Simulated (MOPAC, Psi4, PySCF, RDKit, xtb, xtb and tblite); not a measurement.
Two geometries of C₅H₁₁BO₂, SMILES CC(C)/C=C\B(O)O, relaxed at GFN2-xTB with one dihedral held; other torsions can differ between them too.

Structure A

```
19

C     -1.6061    -0.3841    -1.3317
C     -0.8745    -0.2483     0.0053
C     -1.8663    -0.3233     1.1677
C     -0.1299     1.0537     0.0397
C      1.1906     1.1597     0.0886
B      2.2133    -0.0477     0.1279
O      2.6847    -0.5544    -1.0288
O      2.6717    -0.5972     1.2919
H     -2.1433    -1.3290    -1.3778
H     -0.8934    -0.3470    -2.1518
H     -2.3215     0.4264    -1.4566
H     -0.1521    -1.0664     0.0950
H     -2.4013    -1.2703     1.1507
H     -1.3473    -0.2365     2.1200
H     -2.5932     0.4836     1.0975
H     -0.7600     1.9357     0.0107
H      1.6213     2.1554     0.0960
H      3.3122    -1.2694    -0.9098
H      2.3221    -0.2290     2.1007
```

Structure B

```
19

C      1.5543    -0.4271    -1.3075
C      0.9054    -0.2840     0.0739
C      1.9806    -0.2755     1.1618
C      0.1106     0.9890     0.1306
C     -1.2150     1.0943     0.0978
B     -2.2899    -0.0475    -0.0534
O     -3.4932     0.1485     0.5302
O     -2.1249    -1.1944    -0.7758
H      2.1066    -1.3621    -1.3745
H      0.8028    -0.4083    -2.0949
H      2.2466     0.3938    -1.4826
H      0.2444    -1.1372     0.2537
H      2.5511    -1.2016     1.1397
H      1.5243    -0.1733     2.1437
H      2.6675     0.5551     1.0123
H      0.7222     1.8809     0.2175
H     -1.6299     2.0914     0.1863
H     -4.1128    -0.5672     0.3827
H     -1.2797    -1.3020    -1.2073
```

### Question
Which is lower in energy at the level PBE0-D3(BJ)/def2-SVP // GFN2-xTB (Psi4), and by how much?

### Answer
B is lower, by 9.09 kJ/mol (dihedral C4–C5–B6–O7: 90° in A, 150° in B).

E(B) − E(A) in kJ/mol at the other levels, on the same two geometries: GFN2-xTB (xtb and tblite) -3.32; PBE0/def2-SVP // GFN2-xTB (Psi4) -8.58; PBE/def2-SVP // GFN2-xTB (Psi4) -9.26; PBE-D3(BJ)/def2-SVP // GFN2-xTB (Psi4) -10.00; UFF // GFN2-xTB (RDKit) -16.86; PM7, restricted, heats of formation // GFN2-xTB (MOPAC) -2.42; PM6, restricted, heats of formation // GFN2-xTB (MOPAC) -1.31; GFN1-xTB // GFN2-xTB (xtb) -5.08; restricted B3LYP/6-31G*, spherical d, density fitting // GFN2-xTB (PySCF) -9.65; restricted Hartree-Fock/3-21G, density fitting // GFN2-xTB (PySCF) -9.92; restricted B3LYP/3-21G, density fitting // GFN2-xTB (PySCF) -12.42; restricted Hartree-Fock/LANL2DZ, density fitting // GFN2-xTB (PySCF) -8.47.
